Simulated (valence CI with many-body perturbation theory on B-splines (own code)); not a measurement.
**Energy levels of Cf XXXIII**

Calculated by configuration interaction combined with many-body perturbation theory (CI+MBPT): six valence electrons over a frozen Dirac-Fock core [Kr] 4d10 4f14, a basis of 9 s, 9 p, 8 d, 6 f, 3 g, 1 h functions for each j, with the one-electron correlation potential Σ1 (screened to all orders), the two-electron term Σ2, the three-electron term Σ3, Breit, model QED; selected single and double excitations, second order for the rest, scaled by the run's own slope (own B-spline code, finite nucleus).

No measured spectrum was set against this ion. As an estimate, large intervals hold to a few tenths of a per cent, small ones and those within an open d or f shell to about a per cent. Among the levels kept, up to 320 cm⁻¹ of a level comes from second order outside the variational space, and about a tenth of that is noise between levels of different J, which matters for small intervals. The list stops below the first excitations out of the core.

Levels 1 to 15 of 15, with energies above the lowest level, (5s^2 5p1/2^2 5p3/2^2) J=2. "Leading %" is the weight of the configuration and term that name the level; weights of strongly mixed levels are sums over their largest components and can fall short. In the jj column 3d3/2^4 stands for four electrons in 3d with j = 3/2. Lifetimes count E1, E2, E3, M1 and M2 decay at the calculated energies, and are blank where another channel may lead or the interval is too uncertain; long ones can be off by a factor of two.

| No. | Configuration | Term | J | E (cm⁻¹) | Leading % | g | Second component | Lifetime | Leading jj |
| --- | --- | --- | --- | --- | --- | --- | --- | --- | --- |
| 1 | 5s²5p⁴ | ³P | 2 | 0 | 68 | 1.340 | 31 % 5s²5p⁴ ¹D |  | 5s^2 5p1/2^2 5p3/2^2 (99 %) |
| 2 | 5s²5p⁴ | ¹S | 0 | 49384 | 64 |  | 36 % 5s²5p⁴ ³P | 232 ms | 5s^2 5p1/2^2 5p3/2^2 (99 %) |
| 3 | 5s²5p⁴ | ³P | 1 | 834640 | 99 | 1.499 |  | 80.6 ns | 5s^2 5p1/2 5p3/2^3 (99 %) |
| 4 | 5s²5p⁴ | ¹D | 2 | 858620 | 68 | 1.155 | 31 % 5s²5p⁴ ³P | 136 ns | 5s^2 5p1/2 5p3/2^3 (99 %) |
| 5 | 5s²5p³5d | ³D° | 2 | 980620 | 32 | 1.048 | 20 % 5s²5p³5d ³F° | 64.0 ps | 5s^2 5p1/2^2 5p3/2 5d3/2 (98 %) |
| 6 | 5s²5p³5d | ³P° | 0 | 995370 | 62 |  | 26 % 5s²5p³5d ⁵D° | 1.31 μs | 5s^2 5p1/2^2 5p3/2 5d3/2 (99 %) |
| 7 | 5s²5p³5d | ³D° | 1 | 999000 | 31 | 1.125 | 28 % 5s²5p³5d ³P° | 26.1 ps | 5s^2 5p1/2^2 5p3/2 5d3/2 (98 %) |
| 8 | 5s²5p³5d | ³F° | 3 | 1002000 | 28 | 1.104 | 20 % 5s²5p³5d ³G° | 880 ps | 5s^2 5p1/2^2 5p3/2 5d3/2 (96 %) |
| 9 | 5s²5p³5d | ³F° | 4 | 1138800 | 50 | 1.259 | 26 % 5s²5p³5d ⁵D° | 27.9 μs | 5s^2 5p1/2^2 5p3/2 5d5/2 (99 %) |
| 10 | 5s²5p³5d | ³D° | 2 | 1156800 | 32 | 1.252 | 22 % 5s²5p³5d ³P° | 5.71 ps | 5s^2 5p1/2^2 5p3/2 5d5/2 (96 %) |
| 11 | 5s²5p³5d | ³D° | 3 | 1215800 | 42 | 1.201 | 18 % 5s²5p³5d ¹F° | 1.56 ps | 5s^2 5p1/2^2 5p3/2 5d5/2 (95 %) |
| 12 | 5s²5p³5d | ³D° | 1 | 1235200 | 35 | 1.052 | 29 % 5s²5p³5d ³P° | 2.62 ps | 5s^2 5p1/2^2 5p3/2 5d5/2 (97 %) |
| 13 | 5s5p⁵ | ³P° | 2 | 1498100 | 92 | 1.484 |  | 1.87 ps | 5s 5p1/2^2 5p3/2^3 (92 %) |
| 14 | 5s5p⁵ | ¹P° | 1 | 1564600 | 53 | 1.176 | 36 % 5s5p⁵ ³P° | 1.02 ps | 5s 5p1/2^2 5p3/2^3 (89 %) |
| 15 | 5s²5p⁴ | ³P | 0 | 1713100 | 63 |  | 35 % 5s²5p⁴ ¹S | 27.1 ns | 5s^2 5p3/2^4 (98 %) |

The ionisation energy to 5s²5p³ ²P°3/2 of the next ion comes out as 1079.5 eV (NIST: 1090 ± 50 eV (theoretical)). All 15 levels together are meant to be complete up to 1738400 cm⁻¹.

Timing: the calculation behind this took 7 min of wall time on one thread of Intel Xeon at 2.3 GHz. The host was shared, so the time is rough.
